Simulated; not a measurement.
`BrB1CN1` and `B1CN1` differ in one atom or group.

PBE0-D4/def2-TZVP geometries, multiplicity 1.

Scalar relativity is left out up to krypton.

```tsv
property	`BrB1CN1`
LUMO energy (B3LYP/def2-TZVPP) / eV	0.04
HOMO energy (PBE0/def2-TZVPP) / eV	-7.80
HOMO energy (PBE/def2-TZVPP) / eV	-6.48
HOMO–LUMO gap (B3LYP/def2-TZVPP) / eV	7.60
zero-point energy (PBE0-D4/def2-TZVP) / kJ/mol	121.8
HOMO energy (B3LYP/def2-TZVPP) / eV	-7.56
```

(1) What does the change do to each property? (Best estimate.)

Results:

(1) The program gave:
```csv
property,`B1CN1`,shift
LUMO energy (B3LYP/def2-TZVPP) / eV,-0.02,-0.06
HOMO energy (PBE0/def2-TZVPP) / eV,-7.71,0.09
HOMO energy (PBE/def2-TZVPP) / eV,-6.41,0.07
HOMO–LUMO gap (B3LYP/def2-TZVPP) / eV,7.46,-0.14
zero-point energy (PBE0-D4/def2-TZVP) / kJ/mol,141.3,19.5
HOMO energy (B3LYP/def2-TZVPP) / eV,-7.48,0.08
```

B3LYP here is the variant with VWN-RPA as its local correlation; programs differ in this.

Spin–orbit coupling is left out; it splits and shifts lone-pair levels of the heavy atoms by tenths of an eV.

Positive LUMOs are unbound, so they and the gaps depend on the basis.

Wall times of runs on species here (7 atoms): PBE0-D4/def2-TZVPP single point (2 runs), 1.1 to 2.7 s each; PBE0-D4/def2-TZVP relaxation (2 runs), 7 to 22 s each; PBE0-D4/def2-TZVP vibrational analysis (2 runs), 29 s to 1.7 min each. They ran on 2 threads of Arm Neoverse V2 or Intel Xeon Platinum 8581C. The hosts were shared with other jobs. The program was a development build.
